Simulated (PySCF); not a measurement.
What does the PBE0-D3(BJ)/def2-SVP structure of Au(pzH)Br (`[Br][Au]<-[n]1ccc[nH]1`) look like in three dimensions? (Singlet state.)

```xyz
11
C3H4AuBrN2 angstrom
Au    -0.0609    0.0148   -2.6026
N     -0.0560    0.0531   -0.5415
C     -0.7772    0.7714    0.3176
C     -0.4243    0.4438    1.6365
C      0.5588   -0.5213    1.5118
N      0.7439   -0.7197    0.1942
H     -1.5113    1.4835   -0.0517
H     -0.8287    0.8573    2.5561
H      1.1314   -1.0726    2.2542
H      1.3831   -1.3552   -0.2681
Br    -0.0607   -0.0406   -4.9757
```

Orientation and origin are arbitrary. Atoms count from 1 in this order. N6 (nitrogen bonded to C, N and H) is planar (angles 128.8°, 119.4° and 111.9°, sum 360.0°, 0.00 Å off the plane of its three neighbours). The C–C distances run from 1.383 Å (C4–C5) to 1.404 Å (C3–C4), a spread of 0.021 Å. N2 (nitrogen bonded to Au, C and N) is planar (angles 130.8°, 122.8° and 106.3°, sum 360.0°, 0.00 Å off the plane of its three neighbours). Au1 (gold bonded to Br and N) is linear (angle 179.7°).

Bonds between heavy atoms (Å): Au1–N2 2.061, Au1–Br11 2.374, N2–C3 1.332, N2–N6 1.334, C3–C4 1.404, C4–C5 1.383, C5–N6 1.345.

Method: PBE0-D3(BJ)/def2-SVP geometry optimisation, gas phase, def2 core potentials past Kr in PySCF 2.14.0.

Point group: Cs (tolerance 0.08 Å). Stationary, but not proved a minimum. Torsions: Au1–N2–C3–C4 180°, Au1–N2–N6–C5 180°, N2–C3–C4–C5 0°, C3–C4–C5–N6 0°, C4–C5–N6–N2 0°.

The PBE0-D3(BJ)/def2-SVP geometry optimisation behind this (11 atoms in its input) took 65 s of wall time on one thread of AMD EPYC 9R45, with a peak memory of 0.65 GiB. The host was shared, so the time is rough.
